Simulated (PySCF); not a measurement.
# C4H13FSi4: full NMR table

```
Formula                               : C4H13FSi4
SMILES                                : C=C/C=C\[Si]([SiH3])([SiH3])[SiH2]F
Point group of the computed structure : C1
Degrees of unsaturation               : 2
Carbon signals                        : 4
Proton signals                        : 7
```

Molfile (atoms numbered from 1):
```
C4H13FSi4
     RDKit          3D

 22 21  0  0  0  0  0  0  0  0999 V2000
    1.7023    0.5478   -3.1753 C   0  0  0  0  0  0  0  0  0  0  0  0
    1.1586    0.3147   -1.9840 C   0  0  0  0  0  0  0  0  0  0  0  0
    1.9019   -0.1832   -0.8534 C   0  0  0  0  0  0  0  0  0  0  0  0
    1.3848   -0.4261    0.3562 C   0  0  0  0  0  0  0  0  0  0  0  0
   -0.4253   -0.1825    0.8758 Si  0  0  0  0  0  4  0  0  0  0  0  0
   -0.8571    2.1288    0.8776 Si  0  0  0  0  0  4  0  0  0  0  0  0
   -1.8032   -1.3982   -0.5913 Si  0  0  0  0  0  4  0  0  0  0  0  0
   -0.5272   -1.0592    3.0293 Si  0  0  0  0  0  4  0  0  0  0  0  0
   -2.1008   -0.9231    3.3915 F   0  0  0  0  0  0  0  0  0  0  0  0
    1.1251    0.9198   -4.0041 H   0  0  0  0  0  0  0  0  0  0  0  0
    2.7499    0.3744   -3.3616 H   0  0  0  0  0  0  0  0  0  0  0  0
    0.1045    0.5006   -1.8252 H   0  0  0  0  0  0  0  0  0  0  0  0
    2.9561   -0.3610   -1.0429 H   0  0  0  0  0  0  0  0  0  0  0  0
    2.0695   -0.7963    1.1116 H   0  0  0  0  0  0  0  0  0  0  0  0
    0.2435    2.9130    1.4465 H   0  0  0  0  0  0  0  0  0  0  0  0
   -1.0838    2.6626   -0.4703 H   0  0  0  0  0  0  0  0  0  0  0  0
   -2.0549    2.4369    1.6624 H   0  0  0  0  0  0  0  0  0  0  0  0
   -1.0395   -2.3081   -1.4500 H   0  0  0  0  0  0  0  0  0  0  0  0
   -2.5558   -0.5143   -1.4901 H   0  0  0  0  0  0  0  0  0  0  0  0
   -2.7886   -2.2090    0.1260 H   0  0  0  0  0  0  0  0  0  0  0  0
    0.1073   -0.3352    4.1290 H   0  0  0  0  0  0  0  0  0  0  0  0
   -0.2778   -2.4838    3.2415 H   0  0  0  0  0  0  0  0  0  0  0  0
  1  2  2  0
  2  3  1  0
  3  4  2  0
  4  5  1  0
  5  6  1  0
  5  7  1  0
  5  8  1  0
  8  9  1  0
  1 10  1  0
  1 11  1  0
  2 12  1  0
  3 13  1  0
  4 14  1  0
  6 15  1  0
  6 16  1  0
  6 17  1  0
  7 18  1  0
  7 19  1  0
  7 20  1  0
  8 21  1  0
  8 22  1  0
M  END
```

Relativity neglected, single conformer, isolated molecule, rapidly exchanging positions averaged. GFN2-xTB structure; PBE0/pcSseg-1 with gauge-including orbitals; PySCF 2.14.0 with density-fitted response routines.

Shifts are taken against calculated references (same method and geometry level): ¹H (31.72 ppm) and ¹³C (186.93 ppm) and ²⁹Si (349.16 ppm) vs TMS; CFCl3 for ¹⁹F (170.95 ppm).

| carbon | δC, type | δH (multiplicity) | HMBC from (2–3 bonds) | span of the C tensor (ppm) |
| --- | --- | --- | --- | --- |
| C1 | 129.5, CH2 | H10 5.76 (m); H11 5.65 (m) | H13, H12 | 212 |
| C2 | 145.2, CH | 6.71 (m) | H13, H10, H14, H11 | 227 |
| C3 | 157.8, CH | 7.12 (m) | H12, H10, H14, H11 | 233 |
| C4 | 127.3, CH | 5.75 (m) | H13, H12, H21/H22, H15/H16/H17/H18/H19/H20 | 222 |

Other nuclei:
```
                  atoms  nucleus                            environment  δ (ppm)  σ (ppm)
                H21/H22       ¹H  hydrogen on a silicon bonded to F, Si     5.92    25.79
H15/H16/H17/H18/H19/H20       ¹H     hydrogen on a silicon bonded to Si     3.79    27.93
                     F9      ¹⁹F                  fluorine bonded to Si   -260.6    431.6
                    Si8     ²⁹Si           silicon bonded to F, Si, 2 H     14.7    334.4
                Si6/Si7     ²⁹Si              silicon bonded to Si, 3 H   -104.9    454.1
                    Si5     ²⁹Si              silicon bonded to C, 3 Si   -109.9    459.1
```

Carbon types of the structure: 3 × CH, 1 × CH2, leaving 8 H on heteroatoms. δC 157.8, 145.2, 127.3: alkene CH; an sp2 carbon of a C=C bond. δC 129.5: terminal =CH2 carbon; the olefinic region. δH 7.12, 6.71, 5.75: hydrogen on an alkene CH; attached to an sp2 carbon and in the plane of the double bond. δH 5.92: hydrogen on a silicon bonded to F, Si. δH 5.76, 5.65: hydrogen on a terminal =CH2 carbon; a vinylic proton, deshielded by the sp2 carbon and the C=C anisotropy.

Splittings by ¹⁹F in the carbon and heteronuclear signals aren't shown, as no couplings were computed. Shifts are as computed. Against solution values, carbons near 30 ppm lie about +3 ppm off and those near 130 ppm about +5 ppm. Of 1309 compounds with measured shifts, 239 miss one by over three times the rms of a fit or turn the order of signals round; such compounds aren't used in these exercises. Unscaled 19F shifts against computed CFCl3 carry errors that often reach 10 to 50 ppm. Multiplicities follow the n + 1 count of equivalent neighbours, as no J values were calculated; m marks all less simple cases, F and P coupling included.

The PBE0/pcSseg-1 NMR shielding run behind this (22 atoms in its input) needed 1.9 min on one thread of Arm Neoverse V2, with a peak memory of 1.1 GiB. The host was shared with other jobs.
